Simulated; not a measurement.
Trial structure: C2H6N (intended: SMILES CC[NH]), torsions set: C1-C2-N3-H9 = -60 deg, H4-C1-C2-N3 = 60 deg.

```xyz
9

C     -0.7503     0.4523     0.2709
C      0.6251    -0.1960     0.1750
N      1.0163    -0.3824    -1.1472
H     -1.5000    -0.1690    -0.2114
H     -0.7343     1.4276    -0.2051
H     -1.0165     0.5908     1.3141
H      1.3685     0.4172     0.7247
H      0.6266    -1.1572     0.7297
H      0.3648    -0.9833    -1.6505
```
Charge 0, spin multiplicity 2.

Question: Does this structure survive relaxation with PBE0-D3(BJ)/def2-TZVP, unrestricted as run, and what comes out?

Answer: After 9 energy evaluations the energy has fallen by 6.27 kJ/mol and the intended bonds are there. The end point (C1): minimum. The set torsions now read -44, 61°.

Final geometry:
```xyz
9

C     -0.7441     0.4412     0.2737
C      0.6350    -0.1999     0.1933
N      1.1000    -0.4529    -1.1370
H     -1.5042    -0.2061    -0.1726
H     -0.7567     1.3961    -0.2561
H     -1.0259     0.6276     1.3126
H      1.3765     0.4135     0.7150
H      0.6107    -1.1672     0.7261
H      0.3089    -0.8522    -1.6549
```

Another start of this set ends 2.78 kJ/mol lower at this level (same bonds; that end against this one: another conformation, C–C–N–H torsions 180° against 44°; Cs). At the end point <S²> = 0.75. Bonds are judged by distance (1.2 times the sum of covalent radii, 1.32 for bridging hydrogen, 1.5 where pieces are held stiffly; atoms across a flat four-ring of two O, N, S or halogen bridges, and doubly bridged s-block atoms, are not joined).
